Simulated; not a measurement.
Ideal-gas functions of `O=C=[N][Ti]([F])([F])[N]=C=O` at 298.15 K and 1 bar, from a frequency run at PBE0-D4/def2-TZVP.

Molar mass 169.9 g/mol, point group C2v (symmetry number 2), electronic degeneracy 1, moments of inertia 341.496, 670.362, 858.187 u Å². Harmonic wavenumbers (cm⁻¹, unscaled): 25, 35, 43, 55, 190, 192, 198, 209, 218, 472, 547, 641, 642, 644, 645, 763, 801, 1480, 1490, 2333, 2383.

Use S(trans) = R[1.5 ln M + 2.5 ln T − 1.1517]; rotational temperatures θ = 24.2544 K / I; S(rot) = R[ln(√π/σ · √(T³/θAθBθC)) + 1.5]; for each mode x = 1.438777 ν̃/T, S = R[x/(eˣ − 1) − ln(1 − e⁻ˣ)] and H = RT x/(eˣ − 1); 1 cm⁻¹ = 0.0119627 kJ/mol; R = 8.31446 J/(mol·K).

Problem. By hand: the entropy, in J/(mol·K).

Solution. Translation 172.9. Rotation: θ = 0.071, 0.0362, 0.0283 K, giving 122.1. Vibration, mode by mode: 25.90, 23.11, 21.40, 19.37, 9.32, 9.24, 9.00, 8.59, 8.27, 3.06, 2.30, 1.61, 1.60, 1.59, 1.58, 1.00, 0.86, 0.05, 0.05, 0.00, 0.00, in all 147.9. Electronic 0.0. Sum 442.9 J/(mol·K).

Problem. By hand: H − E and G − E in kJ/mol, counted from the electronic energy.

Solution. Zero-point energy ½ × 14006 × 0.0119627 = 83.8; thermal vibration 19.4; translation, rotation and pV give 4 RT = 9.9. H − E = 113.1 kJ/mol, and G − E = 113.1 − 298.15 × 442.9/1000 = -19.0 kJ/mol.

Vibration gives 33 % of the entropy, 89.8 J/(mol·K) of it from the modes under 150 cm⁻¹: soft modes count most, and the harmonic formula is weakest for them. The sum counts one conformer and one mirror image; others add a mixing term.

Wall-clock times of runs on this molecule (9 atoms): PBE0-D4/def2-TZVP relaxation, 29 s; PBE0-D4/def2-TZVP vibrational analysis, 2.7 min. They ran on one NVIDIA H100 GPU, with 2 threads of AMD EPYC 7R13. The hosts and some GPUs were shared with other jobs. The program was a development build.
